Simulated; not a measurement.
Species: He+. Configuration: 1s1.

Method: scalar-relativistic Kohn-Sham, RPBE, spin-unpolarised, spherical densities, point nucleus; without spin polarisation the odd electron is poorly described; computed with a radial shooting solver on a logarithmic mesh with Libxc functionals.

Energy parts (hartree):
part                    energy
total                 -1.91550
kinetic                1.90122
electron-nucleus      -3.89858
Hartree                0.60312
exchange-correlation  -0.52125

Orbitals (lengths in bohr, moments of r in powers of bohr; <r^-3> diverges for s and p1/2; r(max) is where P^2 peaks; r(90%) holds 90 % of the orbital's charge):
| orbital | occ. | eigenvalue (hartree) | <r^2> | r(90%) | r(max) | <r^-3> |
|---|---|---|---|---|---|---|
| 1s | 1 | -1.44523 | 0.8275 | 1.40 | 0.5045 | - |

The highest occupied level is 1s at -39.327 eV. The density falls to 0.001 e/bohr^3 at r = 2.04 bohr. Summed over all electrons, <r^2> = 0.8275 bohr^2, which gives a Langevin (diamagnetic) susceptibility term of -0.655 x 10^-6 cm^3/mol.

Cost: the calculation behind this needed 0.02 s (wall time) on one thread (processor not recorded).
